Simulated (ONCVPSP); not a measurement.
Plane-wave convergence, ONCV potential for H

* Element: hydrogen (H)
* Generator: ONCVPSP 4.0.1
* Type: optimised norm-conserving Vanderbilt (ONCV)
* Functional: Wu-Cohen
* Relativity: scalar-relativistic
* Frozen core: none
* Valence charge: 1
* Reference configuration: 1s1
* Partial waves: 1s: rc 0.95 bohr, ncon 4, nbas 8, qcut 6.5 1/bohr, 2 projectors, debl 2.3 Ha; p scattering state at 0.42 Ha: rc 0.70 bohr, ncon 4, nbas 8, qcut 12.1 1/bohr, 2 projectors, debl 0.8 Ha
* Local potential: polynomial inside 0.65 bohr (lpopt 5, dvloc0 0 Ha)
* Core correction: none

Task: For each optimised wave give the share of its norm inside rc, the residual kinetic energy above qcut (Ha) and the cutoffs (Ha) for errors of 10, 1, 0.1 and 0.01 mHa per electron.

Result:

| wave | norm inside rc | residual KE | 10 mHa | 1 mHa | 0.1 mHa | 0.01 mHa |
| --- | --- | --- | --- | --- | --- | --- |
| 1s | 0.265 | 4.2e-04 | 8.5 | 17.4 | 53.2 | 180.1 |
| s projector 2 | 0.092 | 6.9e-04 | 10.2 | 19.5 | 29.3 | 94.6 |
| p projector 1 | 0.006 | 6.1e-08 | 2.2 | 4.9 | 12.8 | 28.6 |
| p projector 2 | 0.011 | 1.2e-07 | 3.4 | 7.3 | 17.6 | 35.5 |

The occupied waves need 17 Ha and 53 Ha for 1 and 0.1 mHa. Rows with under 1 % of the norm inside rc give no meaningful cutoff.

Cost: the ONCVPSP run behind this took 1.8 s (wall time) on one thread (processor not recorded).
